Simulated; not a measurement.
Q: All-electron calculation, scalar-relativistic Kohn-Sham, LB94 model potential, spin-unpolarised, spherical densities, finite nucleus; Fermi nuclear charge, rms radius of each element as measured or else 0.836 A^(1/3) + 0.57 fm. Program: a radial shooting solver on a logarithmic mesh with Libxc functionals. Response by self-consistent Sternheimer equations with the Hartree and adiabatic LDA kernel, the relativistic mass of each level held fixed and spin-orbit coupling left out. For heavy and open-shell atoms this level of theory can miss by tens of per cent. Rank Ra+, Cd2+, Es3+, Kr, He+, V (NIST ground configurations) by static dipole polarisability, largest first.

A: Ra+ 69.32, V 66.51, Kr 16.93, Es3+ 7.079, Cd2+ 5.358, He+ 0.3347 bohr^3.

Cost: 6 timed runs behind this took 0.11 to 1.9 s of wall time each (median 0.95 s), on one thread (processor not recorded).
